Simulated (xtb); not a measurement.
xtb input (GFN1-xTB):

```bash
xtb mol.xyz --gfn 1 --sp --chrg 0 --uhf 1
```
mol.xyz:
```
10

C      1.66094917    -0.60667272    -0.18653124
Ge    -0.02573006     0.35745695     0.19870615
C     -1.57534832    -0.72532839    -0.39214057
H      1.72328796    -0.80749620    -1.25875598
H      1.68547915    -1.55476660     0.34956615
H      2.52240896    -0.01003700     0.10952542
H     -0.02781842     1.72052845    -0.55504177
H     -1.48686007    -0.92519313    -1.46270398
H     -1.59822036    -1.67516023     0.14094525
H     -2.50852034    -0.19449108    -0.21010095
```

Output:

```
           -------------------------------------------------
          |                Calculation Setup                |
           -------------------------------------------------

           -------------------------------------------------
          |                 G F N 1 - x T B                 |
           -------------------------------------------------

        Reference                      10.1021/acs.jctc.7b00118
      * Hamiltonian:
        H0-scaling (s, p, d)           1.850000    2.250000    2.000000
        zeta-weighting                 0.000000
      * Dispersion:
        s8                             2.400000
        a1                             0.630000
        a2                             5.000000
        s9                             0.000000
      * Repulsion:
        kExp                           1.500000
        rExp                           1.000000
      * Coulomb:
        alpha                          2.000000
        third order                    atomic
        anisotropic                    false
      * Halogen bond correction:
        rad-scale                      1.300000
        damping                        0.440000

          ...................................................
          :                      SETUP                      :
          :.................................................:
          :  # basis functions                  32          :
          :  # atomic orbitals                  31          :
          :  # shells                           21          :
          :  # electrons                        19          :
          :  # halogen bonds                     0          :
          :  max. iterations                   250          :
          :  Hamiltonian                  GFN1-xTB          :
          :  restarted?                      false          :
          :  GBSA solvation                  false          :
          :  PC potential                    false          :
          :  electronic temp.          300.0000000     K    :
          :  accuracy                    1.0000000          :
          :  -> integral cutoff          0.2500000E+02      :
          :  -> integral neglect         0.1000000E-07      :
          :  -> SCF convergence          0.1000000E-05 Eh   :
          :  -> wf. convergence          0.2000000E-04 e    :
          :  Broyden damping             0.4000000          :
          :  net charge                          0          :
          :  unpaired electrons                  1          :
          ...................................................

 iter      E             dE          RMSdq      gap      omega  full diag
   1     -9.6789882 -0.967899E+01  0.680E+00    4.88       0.0  T
   2     -9.7023029 -0.233146E-01  0.394E+00    4.12       1.0  T
   3     -9.6549726  0.473303E-01  0.199E+00    4.66       1.0  T
   4     -9.7136028 -0.586301E-01  0.483E-01    4.36       1.0  T
   5     -9.7152154 -0.161262E-02  0.513E-02    4.30       1.0  T
   6     -9.7152472 -0.317703E-04  0.374E-02    4.33       1.0  T
   7     -9.7152652 -0.180424E-04  0.136E-02    4.32       2.3  T
   8     -9.7152675 -0.232601E-05  0.238E-03    4.32      13.3  T
   9     -9.7152675 -0.164272E-07  0.205E-03    4.32      15.4  T
  10     -9.7152676 -0.546719E-07  0.875E-05    4.32     361.3  T
  11     -9.7152676 -0.112188E-09  0.230E-05    4.32    1375.0  T

   *** convergence criteria satisfied after 11 iterations ***

         #    Occupation            Energy/Eh            Energy/eV
      -------------------------------------------------------------
         1        2.0000           -0.6380094             -17.3611
       ...           ...                  ...                  ...
         4        2.0000           -0.5249979             -14.2859
         5        2.0000           -0.5240659             -14.2606
         6        2.0000           -0.5185676             -14.1109
         7        2.0000           -0.5175603             -14.0835
         8        2.0000           -0.4541717             -12.3586
         9        2.0000           -0.4429989             -12.0546
        10        1.0000           -0.3436688              -9.3517 (HOMO)
        11                         -0.1849392              -5.0325 (LUMO)
        12                         -0.1774043              -4.8274
        13                         -0.1582142              -4.3052
        14                         -0.1472167              -4.0060
        15                         -0.1442176              -3.9244
       ...                                ...                  ...
        31                          0.5268988              14.3376
      -------------------------------------------------------------
                  HL-Gap            0.1587296 Eh            4.3193 eV
             Fermi-level           -0.3288189 Eh           -8.9476 eV

 SCC (total)                   0 d,  0 h,  0 min,  0.009 sec
 SCC setup                      ...        0 min,  0.000 sec (  1.032%)
 Dispersion                     ...        0 min,  0.000 sec (  0.513%)
 classical contributions        ...        0 min,  0.000 sec (  0.200%)
 integral evaluation            ...        0 min,  0.002 sec ( 27.571%)
 iterations                     ...        0 min,  0.002 sec ( 24.516%)
 molecular gradient             ...        0 min,  0.004 sec ( 44.728%)
 printout                       ...        0 min,  0.000 sec (  1.334%)

         :::::::::::::::::::::::::::::::::::::::::::::::::::::
         ::                     SUMMARY                     ::
         :::::::::::::::::::::::::::::::::::::::::::::::::::::
         :: total energy              -9.600251336429 Eh    ::
         :: gradient norm              0.020120112079 Eh/a0 ::
         :: HOMO-LUMO gap              4.319251673008 eV    ::
         ::.................................................::
         :: SCC energy                -9.715267591620 Eh    ::
         :: -> electrostatic           0.009840101836 Eh    ::
         :: repulsion energy           0.117610007289 Eh    ::
         :: dispersion energy         -0.002593752098 Eh    ::
         :: halogen bond corr.         0.000000000000 Eh    ::
         :: add. restraining           0.000000000000 Eh    ::
         :: total charge               0.000000000000 e     ::
         :::::::::::::::::::::::::::::::::::::::::::::::::::::

           -------------------------------------------------
          |                Property Printout                |
           -------------------------------------------------

    * Orbital Energies and Occupations

         #    Occupation            Energy/Eh            Energy/eV
      -------------------------------------------------------------
         1        2.0000           -0.6380094             -17.3611
         2        2.0000           -0.6214567             -16.9107
         3        2.0000           -0.5859436             -15.9443
         4        2.0000           -0.5249979             -14.2859
         5        2.0000           -0.5240659             -14.2606
         6        2.0000           -0.5185676             -14.1109
         7        2.0000           -0.5175603             -14.0835
         8        2.0000           -0.4541717             -12.3586
         9        2.0000           -0.4429989             -12.0546
        10        1.0000           -0.3436688              -9.3517 (HOMO)
        11                         -0.1849392              -5.0325 (LUMO)
        12                         -0.1774043              -4.8274
        13                         -0.1582142              -4.3052
        14                         -0.1472167              -4.0060
        15                         -0.1442176              -3.9244
Note: The following floating-point exceptions are signalling: IEEE_DENORMAL
normal termination of xtb
        16                         -0.1368032              -3.7226
        17                         -0.1307141              -3.5569
        18                         -0.0678428              -1.8461
        19                         -0.0303705              -0.8264
        20                         -0.0229639              -0.6249
        21                         -0.0035125              -0.0956
       ...                                ...                  ...
        31                          0.5268988              14.3376
      -------------------------------------------------------------
                  HL-Gap            0.1587296 Eh            4.3193 eV
             Fermi-level           -0.3288189 Eh           -8.9476 eV

  Mulliken/CM5 charges         n(s)   n(p)   n(d)
     1C    -0.15304 -0.28682   1.051  3.102  0.000
     2Ge    0.08488 -0.01908   1.539  2.100  0.275
     3C    -0.15304 -0.28682   1.051  3.102  0.000
     4H     0.05065  0.10298   0.949  0.000  0.000
     5H     0.04511  0.09765   0.955  0.000  0.000
     6H     0.04608  0.09850   0.954  0.000  0.000
     7H    -0.06248 -0.00553   1.062  0.000  0.000
     8H     0.05065  0.10298   0.949  0.000  0.000
     9H     0.04511  0.09765   0.955  0.000  0.000
    10H     0.04608  0.09850   0.954  0.000  0.000

Wiberg/Mayer (AO) data.
largest (>0.10) Wiberg bond orders for each atom

 ---------------------------------------------------------------------------
     #   Z sym  total        # sym  WBO       # sym  WBO       # sym  WBO
 ---------------------------------------------------------------------------
     1   6 C    3.975 --     2 Ge   1.025     6 H    0.960     5 H    0.955
                             4 H    0.947
     2  32 Ge   3.208 --     3 C    1.025     1 C    1.025     7 H    0.924
     3   6 C    3.975 --     2 Ge   1.025    10 H    0.960     9 H    0.955
                             8 H    0.947
     4   1 H    0.999 --     1 C    0.947
     5   1 H    1.003 --     1 C    0.955
     6   1 H    1.004 --     1 C    0.960
     7   1 H    1.000 --     2 Ge   0.924
     8   1 H    0.999 --     3 C    0.947
     9   1 H    1.003 --     3 C    0.955
    10   1 H    1.004 --     3 C    0.960
 ---------------------------------------------------------------------------

Topologies differ in total number of bonds
Writing topology from bond orders to xtbtopo.mol

 dipole moment from electron density (au)
     X       Y       Z
   0.0295  -0.4831  -0.1853  total (Debye):    1.317

           -------------------------------------------------
          | TOTAL ENERGY               -9.600251336429 Eh   |
          | GRADIENT NORM               0.020120112079 Eh/α |
          | HOMO-LUMO GAP               4.319251673008 eV   |
           -------------------------------------------------

------------------------------------------------------------------------
------------------------------------------------------------------------
 total:
 SCF:
```
